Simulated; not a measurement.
Geometry optimisation, DFT PBE-D3(BJ), scalar-relativistic, plane waves, PAW.

input.yaml

```yaml
accuracy: low
crystal:
  lattice:
    - [5.48, 0.0, 0.0]
    - [2.74, 4.745819, 0.0]
    - [0.0, 0.0, 15.32646]
  atoms:
    - { symbol: Os, position: [0.0, 0.0, 0.0652466] }
    - { symbol: Os, position: [0.5, 0.0, 0.0652466] }
    - { symbol: Os, position: [0.0, 0.5, 0.0652466] }
    - { symbol: Os, position: [0.5, 0.5, 0.0652466] }
    - { symbol: Os, position: [-0.1666667, 0.3333333, 0.2063901] }
    - { symbol: Os, position: [0.3333333, 0.3333333, 0.2063901] }
    - { symbol: Os, position: [-0.1666667, 0.8333333, 0.2063901] }
    - { symbol: Os, position: [0.3333333, 0.8333333, 0.2063901] }
    - { symbol: Os, position: [0.0, 0.0, 0.3475336] }
    - { symbol: Os, position: [0.5, 0.0, 0.3475336] }
    - { symbol: Os, position: [0.0, 0.5, 0.3475336] }
    - { symbol: Os, position: [0.5, 0.5, 0.3475336] }
    - { symbol: H, position: [0.8333074, 0.3289953, 0.4056031] }
basis:
  ecutwfc: 420.0
kpoints:
  mp_grid: { grid: [2, 2, 1] }
hamiltonian:
  xc: pbe
  dispersion: d3bj
scf:
  occupations: { method: fermi_dirac, width: 0.15 }
  lower_state_search: "off"
relax:
  f_tol: 0.08
  max_steps: 25
  adjacent_minimum: "off"
  constraints: [{ sites: [0, 1, 2, 3] }]
```

Run as:

```bash
$ dft run input.yaml --threads 2 --pin off --max-ram 5120MiB --backend cpu --events-out ev --progress --plain --runs-dir out
```

Task: Where does it end, and by what steps?

Result: The run converged. The threshold is loose, so the end isn't yet a minimum. The force dipped under the threshold on the way, but the program's further checks kept it going. Limits of this set-up: coarse k mesh, thin slab, slab without dipole correction, odd electron count without spin, low accuracy level. After 23 steps the energy has fallen by 0.417 eV; Os10 moved furthest, 0.15 Å.

| step | energy less start (eV) | largest force component (eV/Å) | accepted |
| --- | --- | --- | --- |
| 0 | 0.0000 | 1.127 | yes |
| 1 | -0.3502 | 0.575 | yes |
| 2 | -0.3793 | 0.204 | yes |
| 3 | -0.3967 | 0.339 | yes |
| 4 | -0.4062 | 0.251 | yes |
| 5 | -0.4142 | 0.145 | yes |
| 6 | -0.4172 | 0.026 | yes |
| 7 | -0.4172 | 0.025 | yes |
| 8 | -0.4172 | 0.020 | yes |
| 9 | -0.4172 | 0.003 | yes |
| 10 | -0.4172 | 0.003 | yes |
| 11 | -0.4173 | 0.011 | yes |
| 12 | -0.4173 | 0.011 | yes |
| 13 | -0.4173 | 0.011 | yes |
| 14 | -0.4173 | 0.011 | yes |
| 15 | -0.4173 | 0.012 | yes |
| 16 | -0.4173 | 0.012 | yes |
| 17 | -0.4173 | 0.012 | yes |
| 18 | 0.0301 | 3.274 | no |
| 19 | -0.4174 | 0.011 | yes |
| 20 | -0.4174 | 0.007 | yes |
| 21 | -0.4174 | 0.007 | yes |
| 22 | -0.4174 | 0.014 | yes |
| 23 | -0.4174 | 0.016 | yes |

```xyz
13
Lattice="5.4800 0.0000 0.0000 2.7400 4.7458 0.0000 0.0000 0.0000 15.3265" Properties=species:S:1:pos:R:3
Os 0.000 0.000 1.000
Os 2.740 0.000 1.000
Os 1.370 2.373 1.000
Os 4.110 2.373 1.000
Os 0.002 1.583 3.088
Os 2.740 1.580 3.084
Os 1.368 3.956 3.084
Os 4.111 3.956 3.078
Os 0.018 -0.075 5.201
Os 2.715 -0.015 5.175
Os 1.436 2.412 5.209
Os 4.054 2.425 5.201
H 5.486 1.584 6.186
```

Run time: 77 s on 2 threads of Intel(R) Xeon(R) Platinum 8375C CPU @ 2.90GHz (Ice Lake), with other jobs on the host, peak memory 0.9 GiB.
